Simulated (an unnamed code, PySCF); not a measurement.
Spin gap between two states, R1 and P1; the higher of the two is an excited state, each structure at its B3LYP-D3(BJ)/def2-SVP stationary point, reached from a drawn start (curvature not checked).
R1, C18H13B2N (SMILES B1c2ccccc2N2c3ccccc3Bc3cccc1c32) (charge 0, multiplicity 1):
```xyz
34

N      0.0109    -0.0279    -0.0007
C      1.4150    -0.2472     0.0412
C      1.9291    -1.4186     0.6351
C      3.2990    -1.6503     0.6603
C      4.1982    -0.7263     0.1051
C      3.6986     0.4552    -0.4225
C      2.3130     0.7379    -0.4450
B      1.7719     2.1265    -0.7836
C      0.3243     2.3715    -0.3668
C     -0.2323     3.6657    -0.3404
C     -1.5343     3.9105     0.0917
C     -2.3159     2.8287     0.4927
C     -1.8439     1.5015     0.4576
C     -0.5015     1.2781     0.0300
B     -2.7323     0.3212     0.8410
C     -2.1907    -1.0498     0.4377
C     -3.0149    -2.1978     0.3816
C     -2.5866    -3.3812    -0.2014
C     -1.3081    -3.4241    -0.7793
C     -0.4606    -2.3244    -0.7228
C     -0.8703    -1.1412    -0.0737
H      1.2578    -2.1410     1.0963
H      3.6736    -2.5607     1.1350
H      5.2722    -0.9236     0.1201
H      4.3823     1.2139    -0.8117
H      2.4669     2.9972    -1.2499
H      0.3970     4.4973    -0.6692
H     -1.9331     4.9268     0.1155
H     -3.3373     2.9967     0.8449
H     -3.8263     0.4674     1.3311
H     -4.0258    -2.1226     0.7904
H     -3.2403    -4.2551    -0.2415
H     -0.9715    -4.3262    -1.2965
H      0.5154    -2.3784    -1.2023
```
P1, C18H13B2N (SMILES B1c2ccccc2N2c3ccccc3Bc3cccc1c32) (charge 0, multiplicity 3):
```xyz
34

N     -0.00268     0.00682     0.00016
C      1.38833    -0.23301     0.07398
C      1.85656    -1.40643     0.70395
C      3.22025    -1.69103     0.72659
C      4.12457    -0.80448     0.12026
C      3.66343     0.38775    -0.44127
C      2.29698     0.73586    -0.44457
B      1.76355     2.11752    -0.83005
C      0.32198     2.39705    -0.39219
C     -0.23855     3.69666    -0.36994
C     -1.53855     3.92129     0.09195
C     -2.33182     2.85440     0.52356
C     -1.85916     1.52072     0.48407
C     -0.51892     1.32257     0.03102
B     -2.71930     0.31838     0.88718
C     -2.17750    -1.04042     0.43744
C     -2.94297    -2.22400     0.39822
C     -2.47973    -3.38777    -0.21857
C     -1.22366    -3.39774    -0.84594
C     -0.41673    -2.26333    -0.79002
C     -0.86090    -1.11130    -0.10550
H      1.15445    -2.07432     1.20174
H      3.57653    -2.59320     1.22704
H      5.19321    -1.03248     0.11811
H      4.37663     1.09400    -0.87350
H      2.46785     2.96471    -1.32458
H      0.37447     4.53238    -0.71348
H     -1.93788     4.93905     0.11581
H     -3.34392     3.03582     0.89095
H     -3.80372     0.44002     1.40444
H     -3.93913    -2.20910     0.84737
H     -3.10837    -4.28119    -0.24271
H     -0.87969    -4.28029    -1.38825
H      0.54417    -2.25500    -1.30329
```

```json
[
 {"level": "HF/cc-pVDZ", "spin gap (kJ/mol)": "277.1", "cost": "-"},
 {"level": "HF/cc-pVTZ", "spin gap (kJ/mol)": "274.4", "cost": "-"},
 {"level": "PBE/def2-TZVPP", "spin gap (kJ/mol)": "213.3", "cost": "×1"},
 {"level": "PBE-D3(BJ)/def2-TZVPP", "spin gap (kJ/mol)": "213.0", "cost": "×1"},
 {"level": "PBE-D4/def2-TZVPP", "spin gap (kJ/mol)": "213.0", "cost": "×1"},
 {"level": "r2SCAN/def2-TZVPP", "spin gap (kJ/mol)": "221.2", "cost": "×2"},
 {"level": "r2SCAN-D3(BJ)/def2-TZVPP", "spin gap (kJ/mol)": "221.0", "cost": "×2"},
 {"level": "r2SCAN-D4/def2-TZVPP", "spin gap (kJ/mol)": "221.0", "cost": "×2"},
 {"level": "B3LYP-D3(BJ)/def2-TZVPP", "spin gap (kJ/mol)": "244.2", "cost": "×2"},
 {"level": "PBE0-D3(BJ)/def2-TZVPP", "spin gap (kJ/mol)": "247.9", "cost": "×2"},
 {"level": "MP2/cc-pVDZ", "spin gap (kJ/mol)": "524.8", "cost": "×5"},
 {"level": "MP2/cc-pVTZ", "spin gap (kJ/mol)": "543.6", "cost": "×20"},
 {"level": "SCS-MP2/cc-pVDZ", "spin gap (kJ/mol)": "516.5", "cost": "-"},
 {"level": "SCS-MP2/cc-pVTZ", "spin gap (kJ/mol)": "538.0", "cost": "-"}
]
```

P less R. No zero-point or thermal terms; singlets are restricted closed shells; open shells are unrestricted.

Correlated levels freeze the cores.

Doubts at one or more of the structures used: a spin-contaminated determinant (HF/cc-pVDZ, HF/cc-pVTZ, MP2/cc-pVDZ, MP2/cc-pVTZ, SCS-MP2/cc-pVDZ, SCS-MP2/cc-pVTZ).

Codes used: unnamed code (Gaussian basis) for Hartree–Fock, density functionals and correlated methods; PySCF for the D3/D4 terms. Each number belongs to the level named beside it.

Costs are rough ratios of core time to PBE/def2-TZVPP (about 9 min over the structures, on one shared machine); a dash marks a level with no comparable run of its own.

The unnamed code is an electronic-structure program.
